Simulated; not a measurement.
Species: Fe I. Configuration: [Ar] 3d6 4s1 4d1 (not the ground configuration).

Method: non-relativistic Kohn-Sham, PBE, spin-polarised, spherical densities, point nucleus; open shells are filled with parallel spins first; computed with a radial shooting solver on a logarithmic mesh with Libxc functionals.

Energy parts (hartree):
| part | energy |
|---|---|
| total | -1263.21244 |
| kinetic | 1262.24479 |
| electron-nucleus | -3001.54171 |
| Hartree | 531.26249 |
| exchange-correlation | -55.17802 |

Orbitals (lengths in bohr, moments of r in powers of bohr; <r^-3> diverges for s and p1/2; r(max) is where P^2 peaks; r(90%) holds 90 % of the orbital's charge):
orbital	occ.	eigenvalue (hartree)	r(90%)	<r^-3>	r(max)
1s up	1	-254.9535	0.105	-	0.03896
1s down	1	-254.9524	0.105	-	0.03896
2s up	1	-29.82045	0.418	-	0.2253
2s down	1	-29.74899	0.418	-	0.2251
2p up	3	-25.75140	0.388	462.7	0.1811
2p down	3	-25.69785	0.387	464.2	0.1809
3s up	1	-3.62051	1.23	-	0.7080
3s down	1	-3.45981	1.23	-	0.7090
3p up	3	-2.43304	1.33	57.52	0.7160
3p down	3	-2.27421	1.33	56.74	0.7176
3d up	5	-0.52245	1.90	5.077	0.7075
3d down	1	-0.37280	2.01	4.847	0.7156
4s up	1	-0.35315	4.06	-	2.286
4s down	0	-0.27219	4.24	-	2.351
4p up	0	-0.17263	5.41	3.085	2.820
4p down	0	-0.10519	5.75	2.587	2.955
5s up	0	-0.06399	11.9	-	7.647
4d up	1	-0.02877	14.0	0.04118	8.473

The highest occupied level is 4d up at -0.783 eV. The configuration is held as typed, so some empty levels lie below it. The density falls to 0.001 e/bohr^3 at r = 4.00 bohr.

Run on one thread of a shared host, so times are rough (Arm Neoverse V2): 0.19 s of CPU time, 0.19 s wall, 17 iterations on 2725 mesh points.
